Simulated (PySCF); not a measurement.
Members of one series of related molecules.

All values: PBE0/pcSseg-1 (PySCF) at GFN2-xTB geometries, gas phase, one conformer each.

(1) Rank by HOMO energy, lowest first.
A. `C[Si]1(C)C[C@@H](S)CO1`
B. `C[Si]1(C)C[C@H](C#N)CO1`
C. `C[Si]1(C)CCCO1`
D. `CC(=O)[C@H]1CO[Si](C)(C)C1`
E. `C[Si]1(C)C[C@@H](S[SiH3])CO1`
F. `C[Si]1(C)C[C@@H](F)CO1`

(2) Rank by LUMO energy, lowest first.
A. `C[Si]1(C)CCCO1`
B. `[H]/N=C/[C@@H]1CO[Si](C)(C)C1`
C. `C[Si]1(C)C[C@@H](S)CO1`
D. `CC(=O)[C@H]1CO[Si](C)(C)C1`
E. `C[Si]1(C)C[C@H](O)CO1`
F. `C[Si]1(C)C[C@H](OC=O)CO1`

## Answers

(1) B (-7.95 eV), F (-7.68 eV), C (-7.48 eV), D (-7.23 eV), E (-6.84 eV), A (-6.71 eV).

(2) D (-0.53 eV), B (-0.05 eV), F (0.18 eV), C (0.75 eV), E (0.99 eV), A (1.25 eV).

All values together:

```csv
SMILES,change,formula,μ (D),HOMO (eV),LUMO (eV),lowest IAO charge (e),highest IAO charge (e),lowest Hirshfeld charge (e),highest Hirshfeld charge (e)
C[Si]1(C)CCCO1,parent,C5H12OSi,1.27,-7.48,1.25,-0.740 (C),+1.259 (Si),-0.245 (O),+0.458 (Si)
C[Si]1(C)C[C@H](OC=O)CO1,H on C replaced by OCHO,C6H12O3Si,2.57,-7.75,0.18,-0.741 (C),+1.261 (Si),-0.255 (O),+0.456 (Si)
C[C@H]1CO[Si](C)(C)C1,H on C replaced by CH3,C6H14OSi,1.30,-7.47,1.27,-0.740 (C),+1.261 (Si),-0.245 (O),+0.457 (Si)
C[Si]1(C)C[C@@H](S)CO1,H on C replaced by SH,C5H12OSSi,2.00,-6.71,0.75,-0.738 (C),+1.249 (Si),-0.240 (O),+0.455 (Si)
C[Si]1(C)C[C@H](O)CO1,H on C replaced by OH,C5H12O2Si,1.73,-7.46,0.99,-0.738 (C),+1.242 (Si),-0.245 (O),+0.453 (Si)
C[Si]1(C)C[C@H](C[SiH3])CO1,H on C replaced by CH2SiH3,C6H16OSi2,1.58,-7.55,0.85,-0.740 (C),+1.261 (Si),-0.243 (O),+0.458 (Si)
CC(=O)[C@H]1CO[Si](C)(C)C1,H on C replaced by COCH3,C7H14O2Si,2.56,-7.23,-0.53,-0.740 (C),+1.257 (Si),-0.241 (O),+0.455 (Si)
C[Si]1(C)C[C@@H](CN)CO1,H on C replaced by CH2NH2,C6H15NOSi,1.43,-6.69,1.13,-0.740 (C),+1.263 (Si),-0.244 (N/O),+0.458 (Si)
C[Si]1(C)C[C@@H](F)CO1,H on C replaced by F,C5H11FOSi,1.87,-7.68,1.22,-0.743 (C),+1.262 (Si),-0.242 (O),+0.457 (Si)
C[Si]1(C)C[C@@H](S[SiH3])CO1,H on C replaced by SSiH3,C5H14OSSi2,1.24,-6.84,0.19,-0.740 (C),+1.264 (Si),-0.241 (O),+0.463 (Si)
C[Si]1(C)C[C@H](C#N)CO1,H on C replaced by CN,C6H11NOSi,3.97,-7.95,0.47,-0.741 (C),+1.260 (Si),-0.236 (O),+0.462 (Si)
[H]/N=C/[C@@H]1CO[Si](C)(C)C1,H on C replaced by CH=NH,C6H13NOSi,1.99,-7.31,-0.05,-0.740 (C),+1.263 (Si),-0.241 (O),+0.461 (Si)
```

Conformers: `[CH3:1][Si:2]1([CH3:3])[CH2:4][CH2:5][CH2:6][O:7]1` with C1–Si2–C4–C5 134°, Si2–C4–C5–C6 -34°, C4–C5–C6–O7 40°, C5–C6–O7–Si2 -26°; `[CH3:1][Si:2]1([CH3:3])[CH2:4][C@H:5]([O:6][CH:7]=[O:8])[CH2:9][O:10]1` with C4–C5–O6–C7 159°, C5–O6–C7–O8 0°, C1–Si2–C4–C5 -92°, Si2–C4–C5–O6 83°, C4–C5–C9–O10 36°, C5–C9–O10–Si2 -18°; `[CH3:1][C@H:2]1[CH2:3][O:4][Si:5]([CH3:6])([CH3:7])[CH2:8]1` with C1–C2–C3–O4 165°, C2–C3–O4–Si5 -25°, C3–O4–Si5–C6 121°, O4–Si5–C8–C2 20°; `[CH3:1][Si:2]1([CH3:3])[CH2:4][C@@H:5]([SH:6])[CH2:7][O:8]1` with C4–C5–S6–H 72°, C1–Si2–C4–C5 100°, Si2–C4–C5–S6 -90°, C4–C5–C7–O8 -38°, C5–C7–O8–Si2 28°; `[CH3:1][Si:2]1([CH3:3])[CH2:4][C@H:5]([OH:6])[CH2:7][O:8]1` with C4–C5–O6–H -65°, C1–Si2–C4–C5 -98°, Si2–C4–C5–O6 88°, C4–C5–C7–O8 41°, C5–C7–O8–Si2 -30°; `[CH3:1][Si:2]1([CH3:3])[CH2:4][C@H:5]([CH2:6][SiH3:7])[CH2:8][O:9]1` with C4–C5–C6–Si7 177°, C1–Si2–C4–C5 95°, Si2–C4–C5–C6 158°, C4–C5–C8–O9 -40°, C5–C8–O9–Si2 26°; `[CH3:1][C:2](=[O:3])[C@H:4]1[CH2:5][O:6][Si:7]([CH3:8])([CH3:9])[CH2:10]1` with C1–C2–C4–C5 73°, C2–C4–C5–O6 78°, C4–C5–O6–Si7 28°, C5–O6–Si7–C8 -128°, O6–Si7–C10–C4 -17°; `[CH3:1][Si:2]1([CH3:3])[CH2:4][C@@H:5]([CH2:6][NH2:7])[CH2:8][O:9]1` with C4–C5–C6–N7 -66°, C5–C6–N7–H 59° and -59°, C1–Si2–C4–C5 133°, Si2–C4–C5–C6 -156°, C4–C5–C8–O9 39°, C5–C8–O9–Si2 -26°; `[CH3:1][Si:2]1([CH3:3])[CH2:4][C@@H:5]([F:6])[CH2:7][O:8]1` with C1–Si2–C4–C5 91°, Si2–C4–C5–F6 -85°, C4–C5–C7–O8 -30°, C5–C7–O8–Si2 10°; `[CH3:1][Si:2]1([CH3:3])[CH2:4][C@@H:5]([S:6][SiH3:7])[CH2:8][O:9]1` with C4–C5–S6–Si7 -159°, C1–Si2–C4–C5 134°, Si2–C4–C5–S6 -157°, C4–C5–C8–O9 41°, C5–C8–O9–Si2 -27°; `[CH3:1][Si:2]1([CH3:3])[CH2:4][C@H:5]([C:6]#[N:7])[CH2:8][O:9]1` with C1–Si2–C4–C5 135°, Si2–C4–C5–C6 85°, C4–C5–C8–O9 35°, C5–C8–O9–Si2 -19°; `[H]/[N:7]=[CH:6]/[C@H:5]1[CH2:4][Si:2]([CH3:1])([CH3:3])[O:9][CH2:8]1` with C4–C5–C6–N7 115°, C1–Si2–C4–C5 96°, Si2–C4–C5–C6 155°, C4–C5–C8–O9 -38°, C5–C8–O9–Si2 24°.

Q: Give the shifts from the parent, `C[Si]1(C)CCCO1`.

A: 
| SMILES | change in μ (D) | change in HOMO (eV) | change in LUMO (eV) |
| --- | --- | --- | --- |
| C[Si]1(C)C[C@H](OC=O)CO1 | +1.30 | -0.27 | -1.07 |
| C[C@H]1CO[Si](C)(C)C1 | +0.03 | +0.01 | +0.02 |
| C[Si]1(C)C[C@@H](S)CO1 | +0.73 | +0.77 | -0.50 |
| C[Si]1(C)C[C@H](O)CO1 | +0.46 | +0.02 | -0.26 |
| C[Si]1(C)C[C@H](C[SiH3])CO1 | +0.31 | -0.07 | -0.40 |
| CC(=O)[C@H]1CO[Si](C)(C)C1 | +1.29 | +0.25 | -1.78 |
| C[Si]1(C)C[C@@H](CN)CO1 | +0.16 | +0.79 | -0.12 |
| C[Si]1(C)C[C@@H](F)CO1 | +0.60 | -0.20 | -0.03 |
| C[Si]1(C)C[C@@H](S[SiH3])CO1 | -0.03 | +0.64 | -1.06 |
| C[Si]1(C)C[C@H](C#N)CO1 | +2.70 | -0.47 | -0.78 |
| [H]/N=C/[C@@H]1CO[Si](C)(C)C1 | +0.72 | +0.17 | -1.30 |

Timing: 12 timed runs behind this (PBE0/pcSseg-1 NMR shielding; inputs of 19 to 25 atoms) needed 31 s to 2.3 min of wall time each (median 78 s), on one thread of Arm Neoverse N1 or Arm Neoverse V1. The hosts were shared, so the times are rough.
